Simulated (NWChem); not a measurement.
Molecule: C2H2O3; SMILES O=C1OCO1

```xyz
7

O      0.0000     0.0000     1.7481
C      0.0000     0.0000     0.5732
O      0.0000    -1.0089    -0.3434
C      0.0000     0.0000    -1.3383
O      0.0000     1.0089    -0.3434
H     -0.9151     0.0000    -1.9503
H      0.9151     0.0000    -1.9503
```
Atoms are numbered in this order, from 1.

The geometry was optimised at PBE0/def2-SVP.

Symmetry labels are those of C2v in the frame above (b1 and b2, or b-type labels, depend on it).

### Question
List the 4 lowest vertical singlet excitations and the 4 lowest triplet ones from PBE/6-31+G* (spherical d), full TDDFT (NWChem).

### Answer
```
state  energy (eV)  oscillator strength  symmetry  leading excitation (squared amplitude)
-----  -----------  -------------------  --------  --------------------------------------
S1            7.38                0.000        a2                    HOMO−1 → LUMO (0.98)
S2            7.39                0.018        b2                  HOMO−1 → LUMO+1 (1.00)
S3            7.40                0.016        b1                    HOMO → LUMO+1 (1.00)
S4            7.60                0.000        a2                    HOMO → LUMO+2 (0.98)
T1            6.60       spin-forbidden        a1                      HOMO → LUMO (0.98)
T2            6.90       spin-forbidden        a2                    HOMO−1 → LUMO (0.97)
T3            7.27       spin-forbidden        b1                    HOMO → LUMO+1 (1.00)
T4            7.34       spin-forbidden        a1                  HOMO−1 → LUMO+2 (0.99)
```
